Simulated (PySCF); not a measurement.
C6H5CuO, charge -1, doublet, at the geometry of the source list (the multiplicity is a formal guess) (a gas-phase anion, which may not be bound at this level); DF-CAMB3LYP/pcseg-1 (PySCF).

Input for PySCF:
```python
from pyscf import gto, scf, dft

mol = gto.Mole()
mol.atom = '''
    Cu    0.52210000    0.22760000    0.87150000
    C    -1.36000000   -0.37300000    0.03070000
    C    -0.37400000   -1.32420000   -0.31370000
    C     0.61420000   -0.67010000   -1.08020000
    C     0.23970000    0.68570000   -1.21030000
    C    -0.97990000    0.86930000   -0.52410000
    H    -2.27850000   -0.57650000    0.55420000
    H    -0.41180000   -2.37850000   -0.09940000
    H     1.46170000   -1.13940000   -1.54970000
    H     0.75220000    1.42950000   -1.79600000
    H    -1.55940000    1.77620000   -0.49780000
    O     1.97340000    0.86150000    3.28510000
    C     1.40040000    0.61180000    2.32980000
'''
mol.basis = 'pcseg-1'
mol.charge = -1
mol.spin = 1
mol.verbose = 3
mol.build()

mf = dft.UKS(mol)
mf.xc = 'camb3lyp'
mf.grids.prune = dft.gen_grid.sg1_prune
mf = mf.density_fit(auxbasis='def2-universal-jkfit')
mf.kernel()
```

Problem. Write the output that PySCF gives for this input, abridged.

Solution. 
```
Traceback (most recent call last):
  File "input.py", line 29, in <module>
  File "<string>", line 2, in kernel
  File "site-packages/pyscf/scf/hf.py", line 2099, in scf
  File "site-packages/pyscf/scf/hf.py", line 132, in kernel
  File "site-packages/pyscf/dft/uks.py", line 42, in get_veff
  File "site-packages/pyscf/dft/uks.py", line 192, in initialize_grids
  File "site-packages/pyscf/dft/rks.py", line 506, in initialize_grids
  File "site-packages/pyscf/dft/gen_grid.py", line 653, in build
  File "<string>", line 6, in gen_atomic_grids
  File "site-packages/pyscf/dft/gen_grid.py", line 318, in gen_atomic_grids
  File "site-packages/pyscf/dft/gen_grid.py", line 81, in sg1_prune
IndexError: index 29 is out of bounds for axis 0 with size 19
```

The run crashed.
